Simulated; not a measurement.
nido-2-CB5H9 (Me for H, site c on C) (C2H11B5). Charge 0, multiplicity 1. Geometry PBE-D4/def2-SVP.

```csv
atom,x (Å),y (Å),z (Å)
B1,-1.174,0.211,0.588
B2,0.797,1.188,-1.146
B3,-0.597,1.729,-0.115
B4,0.588,0.586,0.488
B5,0.818,-0.562,-0.885
C6,-0.244,-0.919,0.152
C7,-0.140,-2.192,0.961
H8,-0.788,-2.965,0.496
H9,-0.490,-2.063,2.005
H10,0.889,-2.603,0.979
H11,-1.961,0.235,1.506
H12,1.673,1.860,-1.630
H13,-0.867,2.846,0.249
H14,1.348,0.803,1.401
H15,1.769,-1.212,-1.253
H16,-1.676,1.005,-0.412
H17,-0.344,1.852,-1.437
H18,0.399,0.200,-1.947
```

B3LYP takes the VWN-RPA correlation. Another isomer (singlet) lies 0.32 eV lower at PBE0-D4/def2-TZVP; other spin states weren't run for this one.

Question: Estimate the orbital energies around the gap (eV) with PBE-D4/def2-TZVP, B3LYP-D4/def2-TZVP, PBE0-D4/def2-SVP, PBE0-D4/def2-TZVP, ωB97X-V/def2-TZVP.

Answer: 
```
orbital  PBE-D4/def2-TZVP  B3LYP-D4/def2-TZVP  PBE0-D4/def2-SVP  PBE0-D4/def2-TZVP  ωB97X-V/def2-TZVP
HOMO−13            -14.87              -16.45            -16.77             -16.89             -19.88
HOMO−12            -12.22              -13.56            -13.83             -13.92             -16.77
HOMO−11            -12.01              -13.35            -13.61             -13.68             -16.37
HOMO−10            -11.37              -12.72            -12.99             -13.06             -15.80
 HOMO−9            -10.64              -11.92            -12.19             -12.24             -14.96
 HOMO−8            -10.04              -11.26            -11.50             -11.53             -14.11
 HOMO−7             -9.58              -10.86            -11.04             -11.12             -13.72
 HOMO−6             -8.95              -10.16            -10.35             -10.37             -12.88
 HOMO−5             -8.88              -10.05            -10.23             -10.26             -12.76
 HOMO−4             -8.56               -9.74             -9.89              -9.94             -12.41
 HOMO−3             -8.38               -9.50             -9.65              -9.69             -12.12
 HOMO−2             -8.29               -9.45             -9.62              -9.64             -12.10
 HOMO−1             -7.00               -7.95             -8.15              -8.15             -10.43
   HOMO             -6.91               -7.75             -7.97              -7.98             -10.20
   LUMO             -1.59               -0.88             -0.62              -0.70               1.35
 LUMO+1             -1.40               -0.63             -0.41              -0.47               1.63
 LUMO+2              0.24                0.67              1.97               0.93               2.52
 LUMO+3              0.54                1.02              2.15               1.30               2.99
 LUMO+4              0.82                1.33              2.18               1.57               3.21
 LUMO+5              0.86                1.42              2.61               1.67               3.26
```

Wall time of the runs with 18 atoms in the input: PBE0-D4/def2-SVP single point, 2.2 s; PBE-D4/def2-TZVP single point, 4.4 s; B3LYP-D4/def2-TZVP single point, 4.8 s; PBE0-D4/def2-TZVP single point, 7 s; wB97X-V/def2-TZVP single point, 13 s. They ran on 4 threads of Arm Neoverse V1. Launch command: `dft run in.yaml --threads 4 --pin off --events-out ev --progress --plain --max-ram 8704MiB`. Each time covers all that its run computed. The hosts were shared, so the times are rough. The program was a development build.
